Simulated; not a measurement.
Values are calculated unless marked as measured or tabulated.
Task: Bk XXXI, 67 electrons, occupied as [Kr] 4d10 4f14 5s2 5p5. Level of theory: Dirac Kohn-Sham, BLYP, spin-unpolarised, spherical densities, finite nucleus; open shells fill j = l - 1/2 first; Fermi nuclear charge, rms radius 5.82 fm (estimated from 0.836 A^(1/3) + 0.57 fm) (a radial shooting solver on a logarithmic mesh with Libxc functionals).

Spin-orbit splittings of the eigenvalues, e(l+1/2) - e(l-1/2), with zeta = 2 splitting/(2l+1) and mean radii in bohr:

shell  occ.  splitting (eV)  zeta (eV)  <r> j=l-1/2  <r> j=l+1/2
2p        6            4999       3333      0.04176      0.05269
3p        6            1171      780.5       0.1269       0.1464
3d       10               ?          ?       0.1258       0.1315
4p        6           318.6      212.4       0.2888       0.3255
4d       10           58.20      23.28       0.3188       0.3293
4f       14           16.22      4.634       0.3106       0.3154
5p        5           98.30      65.53       0.5770       0.6331
5d        0           17.77      7.110       0.6581       0.6730

Estimate the 3d splitting.

Result: 230.5 eV (zeta = 92.21 eV).

The run behind this took 0.15 s (wall time) on one thread (processor not recorded).
